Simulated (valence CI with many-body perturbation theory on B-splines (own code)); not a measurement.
Values are calculated unless marked as measured or tabulated.
Rg105+: what each term of the Hamiltonian does

Level of theory: valence CI with perturbative core correlation (CI+MBPT): four valence electrons over a frozen Dirac-Fock core [He], radial functions for each j: 11 s, 11 p, 9 d, 7 f, 5 g, 2 h, 1 i, with the one-electron correlation potential Σ1, the two-electron term Σ2, the three-electron term Σ3, Breit, model QED; selected CI, second order for the rest (own B-spline code, finite nucleus).

The last digits are not significant, and no measured levels were compared; by estimate large intervals hold to a few tenths of a per cent, small ones and those within an open d or f shell to about a per cent. Among the levels kept, up to 260 cm⁻¹ of a level comes from second order outside the variational space, and about a tenth of that is noise between levels of different J, which matters for small intervals. The start configuration was taken from a lighter ion of the sequence.

Each rung adds one term. CI alone is the Dirac-Coulomb CI over the frozen core; QED comes last and gives the full result, which names the levels. Energies are above (2s^2 2p1/2^2) J=0 on the same rung, in eV.

Levels are named by their leading jj configuration (3d3/2^4 stands for four electrons in 3d with j = 3/2), which in mixed levels can hold well under half, so a name can repeat and another be missing. Letters in brackets count levels of one name in rising energy.

```csv
Level,CI alone
(2s^2 2p1/2 2p3/2) J=1,10812
(2s^2 2p1/2 2p3/2) J=2,10850
(2s 2p1/2^2 2p3/2) J=2,11365
(2s 2p1/2^2 2p3/2) J=1,11512
(2s^2 2p3/2^2) J=2,21754
(2s^2 2p3/2^2) J=0,21840
(2s 2p1/2 2p3/2^2) J=2 [a],22146
(2s 2p1/2 2p3/2^2) J=3,22235
(2s 2p1/2 2p3/2^2) J=0,22308
(2s 2p1/2 2p3/2^2) J=2 [b],22392
(2s 2p1/2 2p3/2^2) J=1 [a],22371
(2s 2p1/2 2p3/2^2) J=1 [b],22376
(2p1/2^2 2p3/2^2) J=2,22946
(2p1/2^2 2p3/2^2) J=0,23033
(2s^2 2p1/2 3s) J=0,29863
(2s^2 2p1/2 3s) J=1,29872
```

Q: What do these energies become with core correlation, Breit and QED?

A: (2s^2 2p1/2 2p3/2) J=1 10665 (-147.3); (2s^2 2p1/2 2p3/2) J=2 10674 (-176.2); (2s 2p1/2^2 2p3/2) J=2 11213 (-152.1); (2s 2p1/2^2 2p3/2) J=1 11377 (-135.2); (2s^2 2p3/2^2) J=2 21465 (-288.3); (2s^2 2p3/2^2) J=0 21584 (-255.2); (2s 2p1/2 2p3/2^2) J=2 [a] 21862 (-284.2); (2s 2p1/2 2p3/2^2) J=3 21898 (-337.0); (2s 2p1/2 2p3/2^2) J=0 22055 (-252.6); (2s 2p1/2 2p3/2^2) J=2 [b] 22088 (-304.2); (2s 2p1/2 2p3/2^2) J=1 [a] 22091 (-280.0); (2s 2p1/2 2p3/2^2) J=1 [b] 22095 (-281.0); (2p1/2^2 2p3/2^2) J=2 22670 (-275.6); (2p1/2^2 2p3/2^2) J=0 22790 (-242.5); (2s^2 2p1/2 3s) J=0 29698 (-164.9); (2s^2 2p1/2 3s) J=1 29699 (-172.8).

Q: How does the ionisation energy move along the ladder, and which term matters most?

A: CI alone 51351, + Σ1 51353, + Σ2 51353, + Σ3 51352, + Breit 51151, + QED 51129 eV. The largest step is Breit, -201 eV.

Cost: the calculation behind this took 2.5 min of wall time on one thread of Intel Xeon Platinum 8488C (Sapphire Rapids). The host was shared with other jobs.
